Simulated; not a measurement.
Nudged elastic band run: ClGe3H7

Input:

```yaml
crystal:
  periodic: [false, false, false]
  atoms:
    - { symbol: Ge, position_ang: [0.081059, -0.014691, 0.291531] }
    - { symbol: H, position_ang: [-0.49296, -0.415246, 1.684481] }
    - { symbol: Ge, position_ang: [2.526898, 0.05766, 0.314685] }
    - { symbol: H, position_ang: [3.0861, -1.315805, 0.763281] }
    - { symbol: H, position_ang: [3.03916, 0.383103, -1.111557] }
    - { symbol: H, position_ang: [3.020094, 1.157329, 1.294273] }
    - { symbol: Ge, position_ang: [-1.04557, 1.961538, -0.61023] }
    - { symbol: H, position_ang: [-2.572578, 1.707341, -0.676821] }
    - { symbol: H, position_ang: [-0.76941, 3.193072, 0.295027] }
    - { symbol: H, position_ang: [-0.50712, 2.248675, -2.03443] }
    - { symbol: Cl, position_ang: [-0.451373, -1.673376, -1.068141] }
basis:
  gaussian: { orbitals: def2-SVP }
hamiltonian:
  xc: pbe
neb:
  order_check: false
  images: 5
  f_tol: 0.03
  max_iterations: 60
  final_atoms:
    - { symbol: Ge, position_ang: [-0.94517568, -0.4181462, 0.66791975] }
    - { symbol: H, position_ang: [0.9483702, -0.36018738, 1.14476322] }
    - { symbol: Ge, position_ang: [2.33620615, 0.08630693, 0.4472387] }
    - { symbol: H, position_ang: [3.33674941, -0.9819463, 0.94997652] }
    - { symbol: H, position_ang: [2.16035814, 0.04960464, -1.08116107] }
    - { symbol: H, position_ang: [2.68353626, 1.49221053, 0.98848281] }
    - { symbol: Ge, position_ang: [-0.93857318, 1.86071679, -0.47322492] }
    - { symbol: H, position_ang: [-2.29113551, 1.9743777, -1.23960875] }
    - { symbol: H, position_ang: [-0.88912803, 3.06568169, 0.51848782] }
    - { symbol: H, position_ang: [0.18699169, 2.08254651, -1.52866914] }
    - { symbol: Cl, position_ang: [-0.67389945, -1.56156492, -1.25210595] }
  initial_path:
    images:
      - { positions_ang: [[0.081059, -0.014691, 0.291531], [-0.49296, -0.415246, 1.684481], [2.526898, 0.05766, 0.314685], [3.0861, -1.315805, 0.763281], [3.03916, 0.383103, -1.111557], [3.020094, 1.157329, 1.294273], [-1.04557, 1.961538, -0.61023], [-2.572578, 1.707341, -0.676821], [-0.76941, 3.193072, 0.295027], [-0.50712, 2.248675, -2.03443], [-0.451373, -1.673376, -1.068141]] }
      - { positions_ang: [[0.0562255, -0.01179446, 0.19216635], [-0.1114037, -0.28032873, 1.66303505], [2.52750067, 0.04364599, 0.41810274], [3.06735503, -1.35692298, 0.65478073], [2.89072865, 0.50951031, -0.98494657], [3.15596666, 1.01897122, 1.41534692], [-1.07736546, 1.95640892, -0.6723551], [-2.58367337, 1.6646763, -0.83316732], [-0.88983388, 3.14021161, 0.29900222], [-0.48108006, 2.32847376, -2.04371389], [-0.64012004, -1.72325194, -0.96615214]] }
      - { positions_ang: [[0.031392, -0.00889792, 0.0928017], [0.2701526, -0.14541146, 1.6415891], [2.52810334, 0.02963198, 0.52152048], [3.04861007, -1.39804097, 0.54628046], [2.7422973, 0.63591763, -0.85833615], [3.29183933, 0.88061345, 1.53642084], [-1.10916093, 1.95127984, -0.7344802], [-2.59476874, 1.62201161, -0.98951363], [-1.01025777, 3.08735122, 0.30297744], [-0.45504013, 2.40827252, -2.05299777], [-0.82886707, -1.77312788, -0.86416328]] }
      - { positions_ang: [[0.00655851, -0.00600138, -0.00656295], [0.6517089, -0.01049419, 1.62014315], [2.52870601, 0.01561797, 0.62493823], [3.0298651, -1.43915895, 0.43778019], [2.59386595, 0.76232494, -0.73172572], [3.42771199, 0.74225567, 1.65749476], [-1.14095639, 1.94615076, -0.7966053], [-2.60586411, 1.57934691, -1.14585995], [-1.13068165, 3.03449082, 0.30695266], [-0.42900019, 2.48807127, -2.06228166], [-1.01761411, -1.82300382, -0.76217442]] }
      - { positions_ang: [[-0.31068622, -0.14338299, 0.21826462], [0.750596, -0.12705859, 1.46168317], [2.46453939, 0.03918096, 0.56570505], [3.13215987, -1.28675474, 0.6085123], [2.44936335, 0.52475151, -0.84820417], [3.17965341, 0.99224062, 1.43449078], [-1.07349532, 1.91767277, -0.68881184], [-2.50095458, 1.71102384, -1.17710955], [-1.05016378, 3.04488778, 0.37746438], [-0.22366956, 2.35289635, -1.88441082], [-0.90304256, -1.73585752, -0.92548493]] }
      - { positions_ang: [[-0.62793095, -0.2807646, 0.44309219], [0.8494831, -0.24362298, 1.3032232], [2.40037277, 0.06274394, 0.50647188], [3.23445464, -1.13435052, 0.77924441], [2.30486074, 0.28717808, -0.96468262], [2.93159484, 1.24222557, 1.21148679], [-1.00603425, 1.88919478, -0.58101838], [-2.39604505, 1.84270077, -1.20835915], [-0.9696459, 3.05528474, 0.4479761], [-0.01833894, 2.21772143, -1.70653998], [-0.788471, -1.64871122, -1.08879544]] }
      - { positions_ang: [[-0.94517568, -0.4181462, 0.66791975], [0.9483702, -0.36018738, 1.14476322], [2.33620615, 0.08630693, 0.4472387], [3.33674941, -0.9819463, 0.94997652], [2.16035814, 0.04960464, -1.08116107], [2.68353626, 1.49221053, 0.98848281], [-0.93857318, 1.86071679, -0.47322492], [-2.29113551, 1.9743777, -1.23960875], [-0.88912803, 3.06568169, 0.51848782], [0.18699169, 2.08254651, -1.52866914], [-0.67389945, -1.56156492, -1.25210595]] }
```

Command:

```bash
$ dft run input.yaml --threads 4 --pin off --max-ram 5120MiB --backend cpu --events-out ev --progress --plain --runs-dir out
```

Output, in part (warnings, iteration lines, the closing report on the highest movable image, with atoms numbered from 0):

```
NEB end point (image 0): max|allowed force component| = 7.807e-3 eV/Å (the criterion of neb.relax_end_points is 1.000e-2)
NEB end point (image 6): max|allowed force component| = 1.265e-2 eV/Å (the criterion of neb.relax_end_points is 1.000e-2)
NEB iter   1: max|band force component| = 3.526e0 eV/Å  barrier→ = 3.0155 eV  barrier← = 1.9559 eV  Δτ_max = 0.2000 Å  (204 SCF iters)
NEB iter   2: max|band force component| = 1.845e0 eV/Å  barrier→ = 2.1983 eV  barrier← = 1.1387 eV  Δτ_max = 0.2000 Å  (145 SCF iters)
NEB iter   3: max|band force component| = 1.292e0 eV/Å  barrier→ = 1.7355 eV  barrier← = 0.6759 eV  Δτ_max = 0.2000 Å  (139 SCF iters)
NEB iter   4: max|band force component| = 1.063e0 eV/Å  barrier→ = 1.5299 eV  barrier← = 0.4703 eV  Δτ_max = 0.2000 Å  (134 SCF iters)
NEB iter   5: max|band force component| = 1.023e0 eV/Å  barrier→ = 1.4228 eV  barrier← = 0.3632 eV  Δτ_max = 0.2000 Å  (133 SCF iters)
NEB iter   6: max|band force component| = 1.103e0 eV/Å  barrier→ = 1.5925 eV  barrier← = 0.5330 eV  Δτ_max = 0.0999 Å  (140 SCF iters)
NEB iter   7: max|band force component| = 5.473e-1 eV/Å  barrier→ = 1.5190 eV  barrier← = 0.4594 eV  CI = image 3  Δτ_max = 0.1991 Å  (132 SCF iters)
NEB iter   8: max|band force component| = 3.351e-1 eV/Å  barrier→ = 1.5080 eV  barrier← = 0.4484 eV  CI = image 3  Δτ_max = 0.1038 Å  (136 SCF iters)
NEB iter   9: max|band force component| = 1.844e-1 eV/Å  barrier→ = 1.4999 eV  barrier← = 0.4403 eV  CI = image 3  Δτ_max = 0.0999 Å  (126 SCF iters)
NEB iter  10: max|band force component| = 1.336e-1 eV/Å  barrier→ = 1.4872 eV  barrier← = 0.4276 eV  CI = image 3  Δτ_max = 0.1347 Å  (126 SCF iters)
NEB iter  11: max|band force component| = 1.583e-1 eV/Å  barrier→ = 1.4817 eV  barrier← = 0.4222 eV  CI = image 3  Δτ_max = 0.0280 Å  (124 SCF iters)
NEB iter  12: max|band force component| = 8.163e-2 eV/Å  barrier→ = 1.4798 eV  barrier← = 0.4202 eV  CI = image 3  Δτ_max = 0.0676 Å  (126 SCF iters)
NEB iter  13: max|band force component| = 6.078e-2 eV/Å  barrier→ = 1.4791 eV  barrier← = 0.4195 eV  CI = image 3  Δτ_max = 0.0443 Å  (124 SCF iters)
NEB iter  14: max|band force component| = 5.467e-2 eV/Å  barrier→ = 1.4784 eV  barrier← = 0.4188 eV  CI = image 3  Δτ_max = 0.0675 Å  (124 SCF iters)
NEB iter  15: max|band force component| = 4.842e-2 eV/Å  barrier→ = 1.4781 eV  barrier← = 0.4185 eV  CI = image 3  Δτ_max = 0.0675 Å  (123 SCF iters)
NEB iter  16: max|band force component| = 2.389e-2 eV/Å  barrier→ = 1.4779 eV  barrier← = 0.4183 eV  CI = image 3  Δτ_max = 0.0231 Å  (125 SCF iters)
NEB iter  17: max|band force component| = 2.486e-2 eV/Å  barrier→ = 1.4777 eV  barrier← = 0.4181 eV  CI = image 3  Δτ_max = 0.0000 Å  (163 SCF iters)
Total energy: -182134.71426992 eV, -6693.3272940762 hartree
Atom 0 at    -0.641491    -0.356314     0.544013 Å, force     0.001310     0.005518     0.015517 eV/Å
Atom 1 at     0.461468    -0.589784     1.652543 Å, force    -0.005569     0.006179     0.000655 eV/Å
Atom 2 at     2.005567     0.270211     0.229317 Å, force     0.002240    -0.010550    -0.006531 eV/Å
Atom 3 at     2.842948    -0.935532     0.738368 Å, force     0.005567     0.003808    -0.000674 eV/Å
Atom 4 at     2.264707     0.450850    -1.293253 Å, force     0.002573     0.000549     0.000466 eV/Å
Atom 5 at     2.444122     1.550698     1.003051 Å, force    -0.003737     0.001964     0.000545 eV/Å
Atom 6 at    -0.726882     1.865283    -0.544388 Å, force    -0.000559     0.005970     0.002433 eV/Å
Atom 7 at    -2.196927     1.999199    -1.025232 Å, force     0.002410    -0.002136    -0.001926 eV/Å
Atom 8 at    -0.455635     2.910586     0.569252 Å, force    -0.003251    -0.001451     0.000188 eV/Å
Atom 9 at     0.222678     2.073880    -1.751784 Å, force     0.002377     0.000603     0.001522 eV/Å
Atom 10 at    -0.306254    -1.949475    -0.979787 Å, force    -0.003361    -0.010455    -0.012193 eV/Å
Dipole moment:    -0.026206     0.386291     0.176838 e Å
```

The run converged. The band force fell under the threshold earlier too, but the program's further tests of the path sent the band on. A vibrational analysis at the climbing image gives one clearly imaginary mode, 446i cm⁻¹: a first-order saddle point. The orbitals stay closed-shell, which can raise the energy where a bond breaks towards radicals; this wasn't checked here.

Final band (atoms are numbered from 1 in the order of the input):

```csv
image,path coordinate (Å),energy (kJ/mol),Ge1–Ge3 (Å),H2–Ge3 (Å)
0,0.00,0.0,2.45,3.35
1,0.90,3.8,2.44,3.36
2,1.80,42.7,2.41,2.99
3,2.70,142.6,2.74,2.27
4,3.39,114.6,3.02,1.72
5,4.08,103.1,3.30,1.62
6,4.77,102.2,3.33,1.62
```

Run time: 2.5 min on 4 threads of Arm Neoverse V2, on a shared host, peak memory 0.26 GiB.
